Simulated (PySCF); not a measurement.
Problem. Write Cartesian coordinates for `[CH3][In]([CH3])[PH2]` (InMe2(PH2)) as optimised with PBE0-D3(BJ)/def2-SVP.

Solution. 
```xyz
12
C2H8InP angstrom
In    -0.048   -0.091    0.124
C      2.119   -0.165    0.043
H      2.453   -1.014   -0.570
H      2.520   -0.304    1.060
H      2.533    0.765   -0.372
C     -1.200    1.741   -0.016
H     -2.279    1.539    0.023
H     -0.968    2.267   -0.955
H     -0.932    2.407    0.819
P     -1.300   -2.231    0.585
H     -2.295   -1.971   -0.408
H     -0.488   -3.025   -0.282
```

Any rigid rotation of these coordinates is as good. Atoms count from 1 in this order. In1 (indium bonded to 2 C and P) is planar (angles 123.9°, 118.3° and 117.7°, sum 359.8°, 0.05 Å off the plane of its three neighbours). P10 (phosphorus bonded to In and 2 H) is pyramidal (angles 94.5°, 94.3° and 93.7°, sum 282.5°, 0.87 Å off the plane of its three neighbours).

Bonds between heavy atoms (Å): In1–C2 2.170, In1–C6 2.168, In1–P10 2.523.

Computed with PySCF 2.14.0, PBE0-D3(BJ)/def2-SVP geometry optimisation, gas phase, def2 core potentials past Kr.

Whether it is a minimum is left open (no frequencies). One conformer, not necessarily the lowest (C2–In1–P10–H -137° and -43°).

The PBE0-D3(BJ)/def2-SVP geometry optimisation behind this (12 atoms in its input) needed 54 s of wall time on one thread of Arm Neoverse V2, with a peak memory of 0.44 GiB. The host was shared with other jobs.
